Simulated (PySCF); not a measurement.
# [Co(NCO)4]2-: what the settings change

[Co(NCO)4]2-: Co(II) (d7), charge -2. The structure is a PBE0-D3(BJ)/def2-SVP, IEF-PCM water geometry optimised for multiplicity 4; coordination tetrahedral, point group C1, metal–donor distances 1.97 Å.

```
13

Co    0.000    0.000    0.000
N     1.140    1.137    1.139
C     1.822    1.819    1.833
O     2.511    2.507    2.532
N     1.138   -1.140   -1.135
C     1.823   -1.826   -1.821
O     2.514   -2.518   -2.513
N    -1.134   -1.143    1.139
C    -1.834   -1.811    1.828
O    -2.540   -2.488    2.521
N    -1.135    1.138   -1.139
C    -1.815    1.843   -1.812
O    -2.501    2.552   -2.492
```

Method (PySCF 2.14, density fitting): CASSCF(7,5) with orbitals averaged over all microstates of the shell, strongly contracted NEVPT2 on the averaged canonical orbitals; basis x2c-TZVPall on the metal, x2c-SVPall elsewhere; spin-free X2C; IEF-PCM water; spin-orbit coupling by state interaction with the mean-field operator over all roots.

Base run: NEVPT2 ground state 4A2-like, next 4T2-like at 4667, then 4T2-like at 4682 cm⁻¹, 10Dq(CASSCF) 3856, B(CASSCF) 1170, ζ 508 cm⁻¹, D -0.16 cm⁻¹, g 2.257 2.258 2.259, μeff(300 K) 4.48 μB.

(1) What happens with orbitals averaged over the highest spin alone?

NEVPT2 lifts 4T2-like from 3841 to 4682 cm⁻¹; on the d shell alone such lifts tend to overshoot.

Answers

(1) NEVPT2 ground state 4A2-like, next 4T2-like at 4542, then 4T2-like at 4557 cm⁻¹, 10Dq(CASSCF) 3836, B(CASSCF) 1184, ζ 512 cm⁻¹, D -0.16 cm⁻¹, g 2.267 2.268 2.269, μeff(300 K) 4.50 μB.

Run times: of two timed runs behind this (inputs of 13 atoms), the shorter took 24 s of wall time and the longer 25 s, on one thread of Arm Neoverse V2. The hosts were shared, so the times are rough.
